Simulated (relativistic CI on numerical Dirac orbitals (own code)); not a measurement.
**Calculated levels, Ds³⁵⁺**

These numbers are calculated, not measured: Dirac-Coulomb-Breit CI, separate exchange-only KLI orbitals for each configuration, model QED (radiative potential, 1s self-energy scaled to tabulated hydrogen-like ionisation energies), unscaled Slater integrals (own radial code, finite nucleus).

Configurations in the expansion (outside the closed core [Kr] 4d10 4f14): 5s²5p⁶5d⁷, 5s²5p⁶5d⁶5f, 5s²5p⁵5d⁸, 5s²5p⁴5d⁹, 5s²5p⁶5d⁶6s, 5s²5p⁶5d⁶5g, 5s5p⁶5d⁸, 5s²5p⁶5d⁵5f6s, 5s²5p⁶5d⁶6p, 5s²5p⁶5d⁵6s², 5p⁶5d⁹, 5s²5p⁶5d⁶6d, 5s²5p⁶5d⁵6p², 5s5p⁵5d⁹, 5s²5p⁶5d⁶7s, 5s5p⁶5d⁶6s². Levels of other configurations are missing.

The lowest level is 5s²5p⁶5d⁷ ⁴F9/2, with 55 % of that term; Hund's rules for 5s²5p⁶5d⁷ give ⁴F with J = 9/2, in agreement.

| No. | Configuration | Term | J | E (cm⁻¹) | % | jj configuration (%) |
| --- | --- | --- | --- | --- | --- | --- |
| 1 | 5s²5p⁶5d⁷ | ⁴F | 9/2 | 0 | 55 | 5d5/2^3 (99) |
| 2 | 5s²5p⁶5d⁷ | ²P | 3/2 | 27934 | 49 | 5d5/2^3 (99) |
| 3 | 5s²5p⁶5d⁷ | ²D | 5/2 | 48255 | 52 | 5d5/2^3 (99) |
| 4 | 5s²5p⁶5d⁷ | ⁴F | 7/2 | 263848 | 83 | 5d3/2^3 5d5/2^4 (100) |
| 5 | 5s²5p⁶5d⁷ | ⁴F | 9/2 | 283145 | 39 | 5d3/2^3 5d5/2^4 (99) |
| 6 | 5s²5p⁶5d⁷ | ⁴P | 3/2 | 286328 | 37 | 5d3/2^3 5d5/2^4 (100) |
| 7 | 5s²5p⁶5d⁷ | ⁴P | 5/2 | 292388 | 57 | 5d3/2^3 5d5/2^4 (99) |
| 8 | 5s²5p⁶5d⁷ | ²P | 1/2 | 295042 | 50 | 5d3/2^3 5d5/2^4 (100) |
| 9 | 5s²5p⁶5d⁷ | ²H | 11/2 | 307045 | 100 | 5d3/2^3 5d5/2^4 (100) |
| 10 | 5s²5p⁶5d⁷ | ²F | 7/2 | 320988 | 60 | 5d3/2^3 5d5/2^4 (99) |
| 11 | 5s²5p⁶5d⁷ | ²F | 5/2 | 327667 | 57 | 5d3/2^3 5d5/2^4 (99) |
| 12 | 5s²5p⁶5d⁷ | ²D | 3/2 | 373483 | 89 | 5d3/2^3 5d5/2^4 (99) |
| 13 | 5s²5p⁶5d⁷ | ⁴F | 5/2 | 546564 | 67 | 5d3/2^2 5d5/2^5 (99) |
| 14 | 5s²5p⁶5d⁷ | ⁴P | 3/2 | 555570 | 37 | 5d3/2^2 5d5/2^5 (99) |
| 15 | 5s²5p⁶5d⁷ | ⁴P | 1/2 | 570280 | 50 | 5d3/2^2 5d5/2^5 (100) |
| 16 | 5s²5p⁶5d⁷ | ²H | 9/2 | 573832 | 56 | 5d3/2^2 5d5/2^5 (100) |
| 17 | 5s²5p⁶5d⁷ | ²G | 7/2 | 577996 | 47 | 5d3/2^2 5d5/2^5 (99) |
| 18 | 5s²5p⁶5d⁷ | ²D | 5/2 | 637970 | 65 | 5d3/2^2 5d5/2^5 (99) |
| 19 | 5s²5p⁶5d⁷ | ²D | 3/2 | 847722 | 50 | 5d3/2 5d5/2^6 (99) |
| 20 | 5p⁵5d⁸(3F) | ⁴F° | 9/2 | 1545502 | 16 | 5d5/2^2 5f5/2 (69) |
| 21 | 5p⁵5d⁸(3F) | ⁴G° | 11/2 | 1554906 | 83 | 5p3/2^3 5d5/2^4 (93) |
| 22 | 5d⁶(3F)5f | ⁴F° | 7/2 | 1557181 | 16 | 5d5/2^2 5f5/2 (79) |
| 23 | 5p⁵5d⁸(3F) | ²D° | 5/2 | 1560891 | 40 | 5p3/2^3 5d5/2^4 (71) |
| 24 | 5p⁵5d⁸(1D) | ²P° | 1/2 | 1567241 | 25 | 5p3/2^3 5d5/2^4 (46) |
| 25 | 5d⁶(3F)5f | ⁴H° | 11/2 | 1570011 | 22 | 5d5/2^2 5f5/2 (91) |
| 26 | 5p⁵5d⁸(3F) | ⁴F° | 9/2 | 1575890 | 28 | 5p3/2^3 5d5/2^4 (48) |
| 27 | 5d⁶(3P)5f | ⁴D° | 3/2 | 1578980 | 21 | 5d5/2^2 5f5/2 (77) |
| 28 | 5p⁵5d⁸(1D) | ²F° | 7/2 | 1581232 | 47 | 5p3/2^3 5d5/2^4 (89) |
| 29 | 5d⁶(3F)5f | ⁴D° | 5/2 | 1581547 | 19 | 5d5/2^2 5f5/2 (72) |
| 30 | 5d⁶(3F)5f | ⁴P° | 3/2 | 1585152 | 18 | 5d5/2^2 5f5/2 (91) |
| 31 | 5d⁶(3P)5f | ⁴F° | 5/2 | 1591311 | 22 | 5d5/2^2 5f5/2 (93) |
| 32 | 5d⁶(3P)5f | ⁴D° | 1/2 | 1594081 | 37 | 5d5/2^2 5f5/2 (51) |
| 33 | 5d⁶(3F)5f | ⁴H° | 13/2 | 1595456 | 22 | 5d5/2^2 5f5/2 (88) |
| 34 | 5d⁶(3P)5f | ²G° | 9/2 | 1608880 | 22 | 5d5/2^2 5f5/2 (95) |
| 35 | 5d⁶(1D)5f | ²G° | 7/2 | 1615476 | 20 | 5d5/2^2 5f5/2 (89) |
| 36 | 5d⁶(3F)5f | ²F° | 7/2 | 1633060 | 16 | 5d5/2^2 5f7/2 (47) |
| 37 | 5d⁶(3P)5f | ²D° | 3/2 | 1641169 | 22 | 5d5/2^2 5f7/2 (50) |
| 38 | 5d⁶(3F)5f | ⁴H° | 13/2 | 1646571 | 36 | 5d5/2^2 5f7/2 (87) |
| 39 | 5d⁶(3F)5f | ⁴I° | 15/2 | 1656330 | 42 | 5d5/2^2 5f7/2 (98) |
| 40 | 5d⁶(1S)5f | ²F° | 5/2 | 1657984 | 21 | 5d5/2^2 5f5/2 (63) |
| 41 | 5p⁵5d⁸(3F) | ²D° | 5/2 | 1667231 | 27 | 5p3/2^3 5d5/2^4 (48) |
| 42 | 5p⁵5d⁸(1S) | ²P° | 3/2 | 1674272 | 50 | 5p3/2^3 5d5/2^4 (87) |
| 43 | 5s²5p⁶5d⁶5f | ⁴F° | 7/2 | 1674635 | 17 | 5d5/2^2 5f7/2 (45) |
| 44 | 5d⁶(3P)5f | ⁴G° | 11/2 | 1679935 | 38 | 5d5/2^2 5f7/2 (94) |
| 45 | 5d⁶(3P)5f | ⁴F° | 9/2 | 1684531 | 32 | 5d5/2^2 5f7/2 (95) |
| 46 | 5d⁶(3F)5f | ²G° | 9/2 | 1699454 | 18 | 5d5/2^2 5f7/2 (60) |
| 47 | 5d⁶(3F)5f | ⁴G° | 11/2 | 1718589 | 17 | 5d5/2^2 5f7/2 (63) |
| 48 | 5d⁶(3P)5f | ⁴D° | 3/2 | 1718904 | 28 | 5d5/2^2 5f7/2 (45) |
| 49 | 5d⁶(3F)5f | ⁴P° | 1/2 | 1724956 | 27 | 5d5/2^2 5f7/2 (55) |
| 50 | 5d⁶(3F)5f | ²F° | 5/2 | 1735189 | 22 | 5d5/2^2 5f7/2 (59) |
| 51 | 5d⁶(1G)5f | ²D° | 3/2 | 1748399 | 20 | 5d5/2^2 5f7/2 (67) |
| 52 | 5d⁶(1S)5f | ²F° | 7/2 | 1750633 | 28 | 5d5/2^2 5f7/2 (93) |
| 53 | 5d⁶(1G)5f | ²F° | 5/2 | 1759577 | 22 | 5d5/2^2 5f7/2 (63) |
| 54 | 5d⁶(3P)5f | ⁴F° | 7/2 | 1766019 | 21 | 5d5/2^2 5f7/2 (62) |
| 55 | 5d⁶(5D)5f | ⁶G° | 7/2 | 1802012 | 27 | 5d3/2^3 5d5/2^3 5f5/2 (87) |
| 56 | 5d⁶(5D)5f | ⁶F° | 5/2 | 1806555 | 17 | 5d3/2^3 5d5/2^3 5f5/2 (74) |
| 57 | 5d⁶(3H)5f | ⁴I° | 9/2 | 1811426 | 19 | 5d3/2^3 5d5/2^3 5f5/2 (87) |
| 58 | 5d⁶(5D)5f | ⁶F° | 3/2 | 1814777 | 19 | 5d3/2^3 5d5/2^3 5f5/2 (83) |
| 59 | 5d⁶(5D)5f | ⁶D° | 1/2 | 1817905 | 41 | 5d3/2^3 5d5/2^3 5f5/2 (92) |
| 60 | 5d⁶(3P)5f | ⁴F° | 3/2 | 1823979 | 25 | 5d3/2^3 5d5/2^3 5f5/2 (74) |
| 61 | 5d⁶(3H)5f | ⁴I° | 11/2 | 1826254 | 32 | 5d3/2^3 5d5/2^3 5f5/2 (93) |
| 62 | 5s²5p⁶5d⁶5f | ⁴H° | 7/2 | 1827573 | 20 | 5d3/2^3 5d5/2^3 5f5/2 (87) |
| 63 | 5p⁵5d⁸(3F) | ⁴G° | 9/2 | 1829609 | 28 | 5p3/2^3 5d3/2^3 5d5/2^5 (47) |
| 64 | 5p⁵5d⁸(3F) | ⁴F° | 7/2 | 1830921 | 22 | 5p3/2^3 5d3/2^3 5d5/2^5 (68) |
| 65 | 5d⁶(5D)5f | ⁴F° | 9/2 | 1833909 | 15 | 5d3/2^3 5d5/2^3 5f5/2 (59) |
| 66 | 5p⁵5d⁸(3P) | ²S° | 1/2 | 1834793 | 19 | 5p3/2^3 5d3/2^3 5d5/2^5 (57) |
| 67 | 5d⁶(3H)5f | ⁴D° | 5/2 | 1835888 | 24 | 5d3/2^3 5d5/2^3 5f5/2 (87) |
| 68 | 5d⁶(3G)5f | ⁴I° | 13/2 | 1838700 | 23 | 5d3/2^3 5d5/2^3 5f5/2 (93) |
| 69 | 5d⁶(3H)5f | ⁴G° | 11/2 | 1840628 | 28 | 5d3/2^3 5d5/2^3 5f5/2 (94) |
| 70 | 5s²5p⁶5d⁶5f | ⁴D° | 3/2 | 1844941 | 15 | 5d3/2^3 5d5/2^3 5f5/2 (57) |

Energies count from the lowest computed level; ° marks odd parity. Percentages are summed over parent terms; the parents shown are those of the largest component, closed shells are left out there. Filled j subshells are mostly left out of the jj labels.

The mean weight of the leading LS term, summed over parents, in these 70 levels is 35 %, and that of the leading jj configuration (from the same eigenvectors) 81 %, so jj coupling describes them better and the LS labels are nominal.

At this charge energies of transitions that change n are usually good to better than 1 %, and those within a shell (Δn = 0) to a few per cent. Terms inside the open d or f shell come out 10 to 20 % too wide with unscaled integrals.

LS names give the leading component of a level, which can be under half, so a name can repeat, a term be missing and a line seem to break the LS rules.

Run time: the run behind this took 1.7 s on one thread (processor not recorded).
